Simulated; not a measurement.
The numbers below are computed, except where a source is named.
Ts, 117 electrons, occupied as [Rn] 5f14 6d10 7s2 7p5 (a chosen configuration; the ground configuration is not known). Code: a radial shooting solver on a logarithmic mesh with Libxc functionals. Model: scalar-relativistic Kohn-Sham, LDA (Slater exchange, Perdew-Wang correlation), spin-polarised, spherical densities, finite nucleus; open shells are filled with parallel spins first (spin-orbit coupling, left out, can overturn this in heavy ions); Fermi nuclear charge, rms radius 6.13 fm (estimated from 0.836 A^(1/3) + 0.57 fm). Some entries of the table are withheld. Estimate them.

orbital  occ.  eigenvalue (Ry)  <1/r> (bohr^-1)  r(max) (bohr)
1s up       1        -15957.81            211.5       0.004623
1s down     1        -15957.81            211.5       0.004623
2s up       1        -3325.062            49.85        0.03129
2s down     1        -3325.061            49.85        0.03129
2p up       3        -2411.935            33.37        0.02997
2p down     3        -2411.935            33.37        0.02997
3s up       1        -901.7226            17.49        0.09156
3s down     1        -901.7221            17.49        0.09156
3p up       3        -659.7215            13.09         0.1018
3p down     3        -659.7210            13.09         0.1018
3d up       5        -526.4060            11.66        0.08482
3d down     5        -526.4055            11.66        0.08482
4s up       1        -264.2253            7.608         0.2034
4s down     1        -264.2246            7.608         0.2034
4p up       3        -186.0859            5.982         0.2320
4p down     3        -186.0853            5.982         0.2320
4d up       5        -135.5159            5.320         0.2352
4d down     5        -135.5152            5.320         0.2352
4f up       7        -90.33990            4.944         0.1972
4f down     7        -90.33924            4.944         0.1972
5s up       1        -72.40217            3.627         0.4029
5s down     1        -72.40104            3.627         0.4029
5p up       3        -45.99495            2.894         0.4683
5p down     3        -45.99378            2.894         0.4683
5d up       5        -27.22319            2.478         0.5137
5d down     5        -27.22177            2.478         0.5137
6s up       1        -15.18188            1.696         0.7828
6s down     1        -15.17907            1.696         0.7828
5f up       7        -10.30846            2.067         0.5557
5f down     7        -10.30663            2.067         0.5557
6p up       3         -7.59704              (1)         0.9533
6p down     3         -7.59367              (2)         0.9533
6d up       5         -2.30819              (3)            (4)
6d down     5         -2.29908              (5)            (6)
7s up       1         -1.83513           0.6925          1.675
7s down     1         -1.81157           0.6951          1.671
7p up       3         -0.48250           0.4441          2.368
7p down     2         -0.45080           0.4423          2.365

Answer. 
(1) 6p up <1/r> (bohr^-1): 1.300
(2) 6p down <1/r> (bohr^-1): 1.300
(3) 6d up <1/r> (bohr^-1): 0.9615
(4) 6d up r(max) (bohr): 1.180
(5) 6d down <1/r> (bohr^-1): 0.9634
(6) 6d down r(max) (bohr): 1.179

Cost: the run behind this needed 0.47 s (wall time) on one thread (processor not recorded).
